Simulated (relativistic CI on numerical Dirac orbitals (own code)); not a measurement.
## Line list: Forbidden lines, Pu⁴⁺

Method of calculation: Dirac-Coulomb-Breit CI, KLI orbitals optimised for each configuration, a model potential for QED, valence Slater integrals scaled by 0.85, P86 correlation energy added to each configuration (own radial code, finite nucleus).

CI space (outside the closed core [Xe] 4f14 5d10 6s2): 5f4 6p6, 5f3 6p6 6d, 5f3 6p6 7s, 5f3 6p6 5g, 5f3 6p6 7d, 5f3 6p6 8s, 5f2 6p6 6d 6f, 5f4 6p5 7s, 5f2 6p6 6d 7p, 5f3 6p6 9s, 5f2 6p6 7s 7p, 5f2 6p6 7s2, 5f 6p6 6d 7s2, 5f 6p6 5g 7s2, 5f 6p6 7s2 7d, 5f 6p6 7s2 8s. Double excitations out of closed p, d and f shells are left out; levels of such configurations are missing from the list, as are those of other unlisted configurations, and high levels can miss mixing partners.

```
λ vac (Å)              Lower              Upper  Type   A (s⁻¹)        gf  Branching (%)
   3530.9   5f4 6p6 5I_4 [1]  5f4 6p6 3I_5 [29]    M1  4.10e+00  8.43e-08           23.6
   4183.2   5f4 6p6 5I_4 [1]  5f4 6p6 5G_4 [18]    M1  3.45e+00  8.14e-08           15.4
   4203.4   5f4 6p6 5I_5 [2]  5f4 6p6 3I_5 [29]    M1  2.21e+00  6.44e-08           12.7
   4872.3   5f4 6p6 5I_4 [1]  5f4 6p6 5F_4 [16]    M1  3.65e+00  1.17e-07           29.3
   4953.4   5f4 6p6 5I_5 [2]  5f4 6p6 5F_5 [21]    M1  2.65e+00  1.07e-07           23.9
   5051.8   5f4 6p6 5I_6 [3]  5f4 6p6 3I_5 [29]    M1  5.26e+00  2.21e-07           30.3
   5072.2   5f4 6p6 5I_6 [3]  5f4 6p6 3K_7 [28]    M1  5.61e+00  3.24e-07           18.6
   5161.6   5f4 6p6 5I_5 [2]  5f4 6p6 5G_4 [18]    M1  6.22e+00  2.24e-07           27.7
   5173.3   5f4 6p6 5I_6 [3]  5f4 6p6 5G_5 [26]    M1  3.29e+00  1.45e-07           29.1
   5970.4   5f4 6p6 5I_7 [4]  5f4 6p6 5G_6 [31]    M1  2.99e+00  2.07e-07           28.5
   6096.2   5f4 6p6 5I_7 [4]  5f4 6p6 3K_7 [28]    M1  1.44e+00  1.20e-07            4.8
   6175.6   5f4 6p6 5I_6 [3]  5f4 6p6 5F_5 [21]    M1  3.84e+00  2.41e-07           34.6
   6252.7   5f4 6p6 5I_5 [2]  5f4 6p6 5F_4 [16]    M1  2.66e+00  1.40e-07           21.3
   6478.0   5f4 6p6 5I_5 [2]  5f4 6p6 5F_5 [15]    M1  2.75e+00  1.91e-07           32.8
   6947.2   5f4 6p6 5I_4 [1]   5f4 6p6 3G_4 [7]    M1  1.13e+01  7.33e-07           82.7
   7180.4   5f4 6p6 3G_4 [7]  5f4 6p6 3I_5 [29]    M1  3.94e+00  3.35e-07           22.7
   7281.8   5f4 6p6 5I_5 [2]  5f4 6p6 3K_6 [13]    M1  1.46e+01  1.51e-06           82.8
   7293.0   5f4 6p6 5F_1 [6]  5f4 6p6 1D_2 [23]    M1  5.76e+00  2.30e-07           37.3
   7422.2   5f4 6p6 5I_8 [8]  5f4 6p6 3M_9 [27]    M1  4.47e+00  7.01e-07           50.9
   7760.6   5f4 6p6 5F_1 [6]  5f4 6p6 3P_1 [22]    M1  7.66e+00  2.07e-07           48.8
   8739.9   5f4 6p6 5I_6 [3]  5f4 6p6 5F_5 [15]    M1  1.94e+00  2.44e-07           23.0
   8991.8   5f4 6p6 5I_6 [3]  5f4 6p6 3L_7 [14]    M1  9.62e+00  1.75e-06           68.7
   9094.9   5f4 6p6 5F_1 [6]  5f4 6p6 3D_2 [19]    M1  7.71e+00  4.78e-07           40.2
  10022.4  5f4 6p6 3K_6 [13]  5f4 6p6 3K_7 [28]    M1  1.64e+01  3.71e-06           54.4
  10138.6   5f4 6p6 5I_5 [2]   5f4 6p6 3G_4 [7]    M1  2.36e+00  3.27e-07           17.3
  10269.5   5f4 6p6 5I_6 [3]  5f4 6p6 3K_6 [13]    M1  3.01e+00  6.19e-07           17.1
  10335.1  5f4 6p6 5S_2 [11]  5f4 6p6 1D_2 [23]    M1  8.30e+00  6.65e-07           53.7
  10495.3   5f4 6p6 5I_7 [4]  5f4 6p6 3M_8 [17]    M1  3.63e+00  1.02e-06           40.6
  10514.4   5f4 6p6 3G_4 [7]  5f4 6p6 5G_4 [18]    M1  5.22e+00  7.79e-07           23.3
  11376.0   5f4 6p6 5F_3 [9]  5f4 6p6 3G_3 [20]    M1  4.30e+00  5.83e-07           27.2
  11602.2  5f4 6p6 5F_5 [15]  5f4 6p6 5G_6 [31]    M1  5.39e+00  1.41e-06           51.5
  11636.0  5f4 6p6 3L_7 [14]  5f4 6p6 3K_7 [28]    M1  6.69e+00  2.04e-06           22.2
  11662.7   5f4 6p6 5F_3 [9]  5f4 6p6 3D_2 [19]    M1  5.99e+00  6.11e-07           31.2
  12534.2  5f4 6p6 3L_7 [14]  5f4 6p6 3L_8 [25]    M1  6.02e+00  2.41e-06           77.6
  12804.7   5f4 6p6 5I_7 [4]  5f4 6p6 3L_7 [14]    M1  4.35e+00  1.60e-06           31.1
  13391.6  5f4 6p6 5G_2 [10]  5f4 6p6 3G_3 [20]    M1  1.01e+01  1.90e-06           64.0
  14836.2   5f4 6p6 5I_8 [8]  5f4 6p6 3M_8 [17]    M1  5.25e+00  2.94e-06           58.8
  14852.4  5f4 6p6 3M_8 [17]  5f4 6p6 3M_9 [27]    M1  4.31e+00  2.71e-06           49.1
  16313.5   5f4 6p6 3G_4 [7]  5f4 6p6 5F_4 [16]    M1  3.10e+00  1.11e-06           24.9
  16515.1   5f4 6p6 5F_2 [5]  5f4 6p6 5G_3 [12]    M1  3.37e+00  9.64e-07           64.1
  16869.8  5f4 6p6 5G_3 [12]  5f4 6p6 5G_4 [18]    M1  6.89e+00  2.65e-06           30.7
  17941.4   5f4 6p6 3G_4 [7]  5f4 6p6 5F_5 [15]    M1  3.61e+00  1.92e-06           42.9
  22069.6   5f4 6p6 5I_4 [1]   5f4 6p6 5I_5 [2]    M1  5.14e+00  4.13e-06          100.0
  25030.0   5f4 6p6 5I_5 [2]   5f4 6p6 5I_6 [3]    M1  4.29e+00  5.24e-06          100.0
  30197.2   5f4 6p6 5I_6 [3]   5f4 6p6 5I_7 [4]    M1  1.99e+00  4.08e-06          100.0
```

Terms are leading LS components. Brackets give the number of a level in order of energy, since labels repeat. The list gives strong lines, with weight on those to low levels, among the lowest 400 of 5080 levels, so that lines to higher ones, which can be the strongest, are missing. Levels whose partners in the same complex of configurations lie outside the list can be far off, and so can their lines. Rates are taken at the computed energies, electric ones in the length gauge.

At this charge configurations can still be misplaced by up to about 7 % of their energy. Levels and lines within the n = 5 or 6 shells can be off by up to 10 % or somewhat more, and those that change n by about 2 %, since core polarisation is missing.

LS names give the leading component of a level, which can be under half, so a name can repeat, a term be missing and a line seem to break the LS rules.

Cost: the calculation behind this took 6.6 s of wall time on one thread of Arm Neoverse V2. The host was shared with other jobs, which can slow a run.
